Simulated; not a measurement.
`[SiH3][SiH2]OBCl` + `C[SeH]` → `C[Se]BCl` + `O[SiH2][SiH3]`  (ligand exchange at a B–O bond)

Calculated with an electronic-structure code (gas phase, PBE0-D4/def2-TZVP geometries, no zero-point term in ΔE). CBS: MP2 limit from def2 TZ/QZ plus the TZ coupled-cluster correction, frozen cores. DFT in def2-TZVPP. B3LYP here is the variant with VWN-RPA as its local correlation; programs differ in this. For Se outer-core shells are correlated without core-valence functions, which leaves a few kJ/mol of doubt a bond. Scalar relativity is left out up to krypton. One conformer a species, not always the lowest.

Q: Is it downhill or uphill in electronic energy at CCSD(T)/CBS, and by how much? (An estimate is asked.)

A: The calculation gave: Uphill: ΔE = +57.8 kJ/mol.

Q: What do these levels give: r2SCAN-D4, ωB97X-V, ωB97M-V, PBE, B3LYP, MP2/def2-TZVPP, SCS-MP2/def2-TZVPP, HF/def2-QZVPP, MP2/def2-QZVPP, SCS-MP2/def2-QZVPP, HF/CBS(def2), MP2/CBS(def2)? (Estimate.)

A: the program gave: r2SCAN-D4 57.8, ωB97X-V 65.7, ωB97M-V 66.2, PBE 49.8, B3LYP 66.1, MP2/def2-TZVPP 55.5, SCS-MP2/def2-TZVPP 62.0, HF/def2-QZVPP 86.0, MP2/def2-QZVPP 53.9, SCS-MP2/def2-QZVPP 60.7, HF/CBS(def2) 86.3, MP2/CBS(def2) 51.8 kJ/mol.

Largest T1 diagnostic among the species: 0.013.

From PBE to PBE0 (25 % exact exchange), in def2-TZVPP and without D4, ΔE moves by +5.4 kJ/mol. In def2-TZVPP, CCSD(T) changes the Hartree–Fock value by −23.0 kJ/mol (the triples alone add −4.0 kJ/mol) and MP2 changes it by −29.0 kJ/mol.

Wall times of runs on species here (6 to 11 atoms): PBE0-D4/def2-TZVPP single point (4 runs), 1.5 to 3.8 s each; B97M-V/def2-TZVPP single point (3 runs), 6.5 to 7.5 s each; MP2/def2-QZVPP single point (4 runs), 9.5 to 18 s each; PBE0-D4/def2-TZVP vibrational analysis (3 runs), 43 to 91 s each. They ran on 2 to 4 threads of various AMD EPYC, Arm Neoverse and Intel Xeon processors (where recorded). Some hosts were shared with other jobs. The program was a development build.
